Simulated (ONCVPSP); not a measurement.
osmium (Os): ONCV pseudisation with PBE, scalar-relativistic reference atom.

ONCVPSP 4.0.1 input, shortened (lines: element, Z, core and valence counts, functional; n l f; lmax; l rc ep ncon nbas qcut; lloc lpopt rc5 dvloc0; l nproj debl; icmod fcfact rcfact), PBE, scalar-relativistic:

```
  Os 76.00   10    5        4      upf
    1    0    2.00
    2    0    2.00
    2    1    6.00
    3    0    2.00
    3    1    6.00
    3    2   10.00
    4    0    2.00
    4    1    6.00
    4    2   10.00
    4    3   14.00
    5    0    2.00
    5    1    6.00
    5    2    6.00
    6    0    1.75
    6    1    0.25
    2
    0    1.95    0.00    3    6    5.10
    1    1.75    0.00    4    8    8.60
    2    1.60    0.00    3    8    6.40
    4    5    1.45    1.00
    0    2    3.80
    1    2    1.70
    2    2    1.90
    3    2.25    1.50
```

Estimate the cutoffs (Ha) at which the residual kinetic energy of the hardest occupied pseudo-wave falls to 1 and 0.1 mHa per electron.

20 Ha and 26 Ha.

Does the potential have ghost states?

No bound ghost flagged; no localised positive-energy state flagged.

Which valence shell sets the plane-wave cutoff?

5p: 20 Ha for 1 mHa per electron, against 16 Ha for 5d.

Its largest configuration-test error is -4.4 meV (5s2 5p6 5d6 6s1 6p0). 1 of 4 tests not solved or not reliable.

The ONCVPSP run behind this took 4.8 s of wall time on one thread (processor not recorded).
